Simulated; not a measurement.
`C=CN[CH2][GaH2]` → 3 C• + Ga• + 8 H• + N•  (atomization)

Isolated molecules relaxed with PBE0-D4/def2-TZVP; ΔE leaves out vibrations. CBS: MP2 limit from def2 TZ/QZ plus the TZ coupled-cluster correction, frozen cores. This one scheme is used for every species, atoms too. No spin–orbit coupling; open shells (•) take unrestricted orbitals. Spin–orbit coupling would lower the free atoms: a little for C; clearly for Ga. For Ga outer-core shells are correlated without core-valence functions, so the limit isn't a true one: a few kJ/mol of doubt a bond, and 10 to 20 or more in all where bonds break to atoms. Scalar relativity is left out up to krypton. One conformer a species, not always the lowest.

| species | CCSD(T)/CBS(def2) energy (Eh) |
| --- | --- |
| `C=CN[CH2][GaH2]` | -2097.57295 |
| C• | -37.79194 |
| Ga• | -1923.88713 |
| H• | -0.50000 |
| N• | -54.53257 |

Task: Work out ΔE.

Result: ΔE = 8 × (-0.50000) + 3 × (-37.79194) + (-1923.88713) + (-54.53257) − (-2097.57295) = 1.77743 Eh = +4666.6 kJ/mol.

Largest T1 diagnostic among the species: 0.015.

From PBE to PBE0 (25 % exact exchange), in def2-TZVPP and without D4, ΔE moves by −74.8 kJ/mol: exact exchange takes away binding that semilocal exchange gives to molecules. The D4 term adds +48.6 kJ/mol with B3LYP and +25.3 kJ/mol with PBE0; it sums over pairs of atoms, weighted by their polarisabilities, and B3LYP, whose exchange is more repulsive, gets the larger term. In def2-TZVPP, CCSD(T) changes the Hartree–Fock value by +1226.8 kJ/mol (the triples alone add +75.6 kJ/mol) and MP2 changes it by +1280.9 kJ/mol; breaking electron pairs costs correlation energy, which Hartree–Fock lacks.

B3LYP here is the variant with VWN-RPA as its local correlation; programs differ in this.

For atomizations the MP2-based limit and the directly extrapolated one differ by several kJ/mol either way, and by 10 to 25 for some Ge, Se and Sn compounds, so smaller differences from it don't rank the levels.

Wall times of runs on species here (13 atoms): PBE0-D4/def2-TZVPP single point, 3 s; CCSD(T)/def2-TZVPP single point, 5.5 s; PBE0-D4/def2-TZVP relaxation, 21 s. They ran on one NVIDIA H100 GPU, with 2 threads of AMD EPYC 7R13. The hosts and some GPUs were shared, and the program was a development build.
